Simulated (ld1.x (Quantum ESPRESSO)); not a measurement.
## mendelevium: TM pseudisation with Wu–Cohen, fully relativistic reference atom.

```
Element                 : Md
Generator               : ld1.x (Quantum ESPRESSO) 7.5
Type                    : norm-conserving Troullier–Martins (Kleinman–Bylander form)
Functional              : Wu–Cohen
Relativity              : fully relativistic
Frozen core             : [Xe] 4f14 5d10 5f12
Valence charge          : 11
Reference configuration : 6s2 6p6 6d1 7s1.5 7p0.5
Partial waves           : 6p (bound): rc 3.04 bohr; 6d (bound): rc 4.14 bohr; 6s (bound): rc 1.76 bohr
Local potential         : the s channel
Core correction         : Bessel-smoothed model core inside 1.60 bohr
```

Open shells are filled in proportion to 2j + 1 (rel_dist='average').

Occupied shells without a wave of their own: 7p, 7s. They enter only through the test configuration that unscreens the potential, and ld1.x also counts them in the model core charge.

Poles of the logarithmic derivatives, all-electron (AE) and pseudo (PS). s: poles at -0.1, 2.6 (AE) and -0.2, 2.1 (PS) Ry. p1/2: poles at 0.4, 3.2 (AE) and 0.4, 3.4 (PS) Ry. p3/2: poles at 0.8, 3.9 (AE) and 0.7, 3.4 (PS) Ry. d3/2: poles at -0.1, 1.9 (AE) and -0.1, 2.1 (PS) Ry. d5/2: poles at 0.0, 2.0 (AE) and 0.0, 2.2 (PS) Ry. Test radius 4.50 bohr.

- Cutoffs needed: 50 Ry and 90 Ry (the cutoffs (Ry, on a coarse ladder) from which the occupation-weighted sum of valence levels, in a spherical-Bessel basis at the reference potential, stays within 10 and 1 mRy of its value at 400 Ry)
- Ghost test: ghost state, extra bound levels that the all-electron valence spectrum of the same l lacks: p1/2 at -149.8 eV; a true bound ghost makes a file unfit for plane-wave use (spherical-Bessel basis up to 400 Ry, 20 bohr box)
- Largest excitation error: -2633 meV (all-electron minus pseudo) for 6s2 6p6 6d1 7s0 7p0, out of 7 test configurations

Note: ghost state, extra bound levels that the all-electron valence spectrum of the same l lacks: p1/2 at -149.8 eV. A true bound ghost makes a file unfit for plane-wave use. The potential misses its own reference levels by up to 0.8 eV. ld1.x takes every shell without a wave as core, so the model core holds the 7p, 7s electrons as well and exchange and correlation see them twice. This cancels in the reference configuration, but the file is broken for other ones, and its errors say nothing about a proper core correction.

Timing: the calculation behind this needed 3.7 s (wall time) on one thread (processor not recorded).
